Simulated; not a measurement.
Program: an electronic-structure code.

Input:

```yaml
crystal:
  lattice:
    - [7.53, 0.0, 0.0]
    - [-3.765, 6.521171, 0.0]
    - [0.0, 0.0, 12.0]
  atoms:
    - { symbol: B, position: [-0.03082427, -0.02647665, 0.07378165] }
    - { symbol: "N", position: [0.19123052, 0.08455204, 0.07441576] }
    - { symbol: B, position: [-0.0288286, 0.30461324, 0.08281185] }
    - { symbol: "N", position: [0.19162268, 0.41796151, 0.07421748] }
    - { symbol: B, position: [-0.0288248, 0.64443263, 0.08281433] }
    - { symbol: "N", position: [0.19162845, 0.75153939, 0.07420022] }
    - { symbol: B, position: [0.30225858, -0.0264738, 0.0737712] }
    - { symbol: "N", position: [0.52425191, 0.08416566, 0.07423507] }
    - { symbol: B, position: [0.30225552, 0.30660556, 0.07377112] }
    - { symbol: "N", position: [0.52424683, 0.41795898, 0.07421374] }
    - { symbol: B, position: [0.30249462, 0.64018444, 0.07388197] }
    - { symbol: "N", position: [0.5245664, 0.7512197, 0.07221599] }
    - { symbol: B, position: [0.63560255, -0.02670943, 0.07390109] }
    - { symbol: "N", position: [0.85782352, 0.08415947, 0.07422686] }
    - { symbol: B, position: [0.63135268, 0.30461549, 0.08280164] }
    - { symbol: "N", position: [0.85789675, 0.41788589, 0.09365835] }
    - { symbol: B, position: [0.63560178, 0.64018392, 0.07389453] }
    - { symbol: "N", position: [0.85782246, 0.75153468, 0.0742358] }
    - { symbol: B, position: [0.8580486, 0.4180057, 0.23940073] }
    - { symbol: H, position: [0.94782997, 0.32783608, 0.26604801] }
    - { symbol: H, position: [0.94831955, 0.59797845, 0.26600312] }
    - { symbol: H, position: [0.6781449, 0.32831815, 0.2661239] }
basis:
  ecutwfc: 420.0
kpoints:
  mp_grid: { grid: [2, 2, 1] }
hamiltonian:
  xc: pbesol
  pseudopotentials: { kind: paw, paw: { folder: soft_1 } }
scf:
  occupations: { method: fermi_dirac, width: 0.05 }
  lower_state_search: "off"
  max_iter: 74
neb:
  images: 5
  f_tol: 0.03
  initial_path: idpp
  max_iterations: 8
  final_atoms:
    - { symbol: H, position: [0.66087392, 0.31513704, 0.26396743] }
    - { symbol: H, position: [0.65783533, 0.04359691, 0.26393222] }
    - { symbol: H, position: [0.38957344, 0.04674981, 0.26323101] }
    - { symbol: B, position: [0.56977788, 0.13534927, 0.2370986] }
    - { symbol: "N", position: [0.90417831, 0.80258421, 0.07212182] }
    - { symbol: B, position: [0.68212528, 0.69155435, 0.07142416] }
    - { symbol: "N", position: [0.90456029, 0.46956667, 0.07193011] }
    - { symbol: B, position: [0.684122, 0.36248148, 0.08046532] }
    - { symbol: "N", position: [0.90453985, 0.13598632, 0.0720159] }
    - { symbol: B, position: [0.68409064, 0.02259975, 0.08046666] }
    - { symbol: "N", position: [0.57076567, 0.80217901, 0.07176951] }
    - { symbol: B, position: [0.34853686, 0.6913085, 0.07148407] }
    - { symbol: "N", position: [0.57076881, 0.46955733, 0.07186156] }
    - { symbol: B, position: [0.34853533, 0.35821888, 0.07148831] }
    - { symbol: "N", position: [0.57081893, 0.13590404, 0.09141168] }
    - { symbol: B, position: [0.34426121, 0.02264282, 0.08044302] }
    - { symbol: "N", position: [0.23719292, 0.80218739, 0.07182967] }
    - { symbol: B, position: [0.01520467, 0.69156421, 0.07145114] }
    - { symbol: "N", position: [0.23750089, 0.46924565, 0.06986943] }
    - { symbol: B, position: [0.01543079, 0.35821442, 0.07161463] }
    - { symbol: "N", position: [0.23717231, 0.13600037, 0.07175115] }
    - { symbol: B, position: [0.01519428, 0.02463488, 0.0714559] }
  order_check: true
```

Command:

```bash
$ dft run input.yaml --threads 1 --pin off --max-ram 3072MiB --backend cpu --events-out ev --progress --plain --runs-dir out
```

Question: What does the program answer?

Answer: The input was rejected before any iteration.

```
Error: 22 input errors — fix all and re-run
  1. invalid value for `neb.final_atoms`: atom 0 is H but atom 0 of crystal.atoms is B — the final endpoint must list the same atoms in the same order
  2. invalid value for `neb.final_atoms`: atom 1 is H but atom 1 of crystal.atoms is N — the final endpoint must list the same atoms in the same order
  3. invalid value for `neb.final_atoms`: atom 2 is H but atom 2 of crystal.atoms is B — the final endpoint must list the same atoms in the same order
  4. invalid value for `neb.final_atoms`: atom 3 is B but atom 3 of crystal.atoms is N — the final endpoint must list the same atoms in the same order
  5. invalid value for `neb.final_atoms`: atom 4 is N but atom 4 of crystal.atoms is B — the final endpoint must list the same atoms in the same order
  6. invalid value for `neb.final_atoms`: atom 5 is B but atom 5 of crystal.atoms is N — the final endpoint must list the same atoms in the same order
  7. invalid value for `neb.final_atoms`: atom 6 is N but atom 6 of crystal.atoms is B — the final endpoint must list the same atoms in the same order
[...]
 20. invalid value for `neb.final_atoms`: atom 19 is B but atom 19 of crystal.atoms is H — the final endpoint must list the same atoms in the same order
 21. invalid value for `neb.final_atoms`: atom 20 is N but atom 20 of crystal.atoms is H — the final endpoint must list the same atoms in the same order
 22. invalid value for `neb.final_atoms`: atom 21 is B but atom 21 of crystal.atoms is H — the final endpoint must list the same atoms in the same order
```

Timing: the PBEsol path search behind this (22 atoms in its input) lasted 0.02 s of wall time on one thread of Arm Neoverse V2. The host was shared with other jobs. The program was a development build.
